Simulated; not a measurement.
```yaml
crystal:
  periodic: [false, false, false]
  atoms:
    - {symbol: Sn, position_ang: [0.202288, 0.059197, -0.242967]}
    - {symbol: C, position_ang: [0.263959, -0.288043, 1.887508]}
    - {symbol: C, position_ang: [1.337333, 0.035992, 2.622763]}
    - {symbol: H, position_ang: [-0.590239, -0.777874, 2.376795]}
    - {symbol: H, position_ang: [2.216397, 0.527340, 2.184499]}
    - {symbol: H, position_ang: [1.390451, -0.164068, 3.701765]}
    - {symbol: C, position_ang: [2.121586, 0.739785, -0.904663]}
    - {symbol: C, position_ang: [2.196145, 1.795108, -1.726724]}
    - {symbol: H, position_ang: [3.042547, 0.231911, -0.587124]}
    - {symbol: H, position_ang: [1.289865, 2.315182, -2.063985]}
    - {symbol: H, position_ang: [3.156099, 2.176907, -2.099706]}
    - {symbol: N, position_ang: [-1.132870, 1.470897, -0.918613]}
    - {symbol: C, position_ang: [-1.727120, 2.490381, -0.059659]}
    - {symbol: C, position_ang: [-0.628895, 3.269069, 0.658522]}
    - {symbol: C, position_ang: [-2.753858, 1.938622, 0.936699]}
    - {symbol: H, position_ang: [-1.834329, 1.038654, -1.521050]}
    - {symbol: H, position_ang: [-2.257807, 3.204100, -0.724212]}
    - {symbol: H, position_ang: [-0.070467, 2.610119, 1.347232]}
    - {symbol: H, position_ang: [-1.050329, 4.089240, 1.260332]}
    - {symbol: H, position_ang: [0.085553, 3.692700, -0.063378]}
    - {symbol: H, position_ang: [-2.261755, 1.260269, 1.655611]}
    - {symbol: H, position_ang: [-3.245270, 2.743093, 1.510247]}
    - {symbol: H, position_ang: [-3.539249, 1.367757, 0.414100]}
    - {symbol: N, position_ang: [-0.453140, -1.553631, -1.347650]}
    - {symbol: C, position_ang: [0.125405, -2.886354, -1.205122]}
    - {symbol: C, position_ang: [-0.402183, -3.656139, 0.010525]}
    - {symbol: C, position_ang: [1.646897, -2.795402, -1.171792]}
    - {symbol: H, position_ang: [-1.473171, -1.606043, -1.333401]}
    - {symbol: H, position_ang: [-0.149070, -3.465802, -2.112691]}
    - {symbol: H, position_ang: [-0.110165, -3.145292, 0.944753]}
    - {symbol: H, position_ang: [-0.008372, -4.686309, 0.045304]}
    - {symbol: H, position_ang: [-1.502954, -3.718791, -0.010981]}
    - {symbol: H, position_ang: [1.986376, -2.294553, -0.245377]}
    - {symbol: H, position_ang: [2.105626, -3.795983, -1.185137]}
    - {symbol: H, position_ang: [2.024745, -2.222018, -2.032413]}
basis:
  gaussian: {orbitals: def2-TZVP}
magnetization: {spin_polarized: true, initial_magnetization: 2}
hamiltonian: {xc: pbe0, dispersion: d4}
scf: {omitted_lower_state_checks: [starts]}
output: {orbitals: {seedname: orbitals}}
```

```sh
$ dft run in.yaml --threads 4 --pin off --events-out ev --progress --plain --max-ram 6963MiB
```

(1) Does this run fit into the memory that it is given?

Results:

(1) No. It has 554 basis functions, and the program plans for 10 GiB where 7 GiB are given.

The PBE0-D4/def2-TZVP single point behind this (35 atoms in its input) lasted 14 s of wall time on 4 threads of Arm Neoverse V2. The host was shared with other jobs. The program was a development build.
